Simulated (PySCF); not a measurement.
Molecule: SMILES C(=O)(O)/C=C/Br, C3H3BrO2.

Atoms are numbered as in `[O:1]=[C:2]([OH:3])/[CH:4]=[CH:5]/[Br:6]` (H(Xn): hydrogen on atom n).

Geometry PBE0-D3(BJ)/def2-SVP throughout; GIAO in PySCF 2.14.0 with density-fitted response routines, gas phase, one conformer, non-relativistic; equivalent atoms averaged; basis pcSseg-2.

**Question.** How do the absolute shieldings σ depend on the functional? (ppm; last column core-seconds on shared hosts with different chips, so compare them loosely)

**Answer.** 
```tsv
functional	kind	O1	O3	C2	C5	C4	Br6	H(C5)	H(C4)	H(O3)	core-s
HF	Hartree–Fock	-40.9	155.2	18.2	29.9	58.2	2263.8	23.34	25.18	25.62	23
LDA	LDA	-66.1	104.7	8.0	13.5	39.3	1906.1	22.63	24.02	24.98	44
PBE	GGA	-59.1	108.2	11.7	19.6	44.0	1948.1	23.12	24.53	25.58	50
BLYP	GGA	-60.8	106.2	6.3	14.0	39.9	1908.8	23.32	24.79	25.82	50
BP86	GGA	-58.0	108.6	11.6	19.5	44.0	1943.3	23.19	24.62	25.65	50
OPBE	GGA	-47.6	117.9	22.5	31.0	53.5	2005.0	23.18	24.55	25.52	50
KT2	GGA	-37.8	116.2	21.9	32.7	55.3	2002.0	23.25	24.69	25.77	41
KT3	GGA	-36.6	119.2	22.5	32.9	55.8	2001.1	23.43	24.88	25.89	40
B97-D	GGA	-46.4	115.0	15.1	23.0	48.1	1942.7	23.38	24.85	25.78	42
B3LYP	global hybrid	-62.7	117.4	7.6	16.2	42.7	1993.9	23.26	24.80	25.68	34
PBE0	global hybrid	-61.2	121.9	13.0	22.3	47.4	2051.1	23.11	24.61	25.48	56
mPW1PW91	global hybrid	-62.7	121.6	12.2	21.4	46.7	2044.3	23.17	24.68	25.53	30
WP04	global hybrid	-69.7	114.2	-0.1	7.2	35.8	1912.3	23.70	25.23	25.66	32
B97-2	global hybrid	-53.0	123.9	15.3	24.6	49.8	2036.7	23.27	24.79	25.63	30
BHandHLYP	global hybrid	-59.6	132.6	10.2	20.2	47.5	2103.3	23.23	24.88	25.57	31
CAM-B3LYP	range-separated hybrid	-61.9	124.4	7.2	18.1	43.3	2043.4	23.19	24.71	25.49	47
wB97X-D	range-separated hybrid	-62.7	124.6	11.3	22.5	46.1	2066.6	23.27	24.74	25.54	47
LC-wPBE	range-separated hybrid	-60.1	131.7	10.3	24.0	45.7	2106.9	23.23	24.62	25.37	55
```

**Question.** Which nucleus moves most, in ppm?

**Answer.** Br6 (bromine bonded to C): from 1906.1 ppm with LDA to 2263.8 ppm with HF. The smallest spread is 0.91 ppm, at H(O3). Proton shifts span only some 12 ppm, so a few tenths of a ppm matter as much there as several ppm in carbon.

Relativistic effects, spin–orbit coupling among them, are left out; they matter for Br and for the light atoms bonded to it.
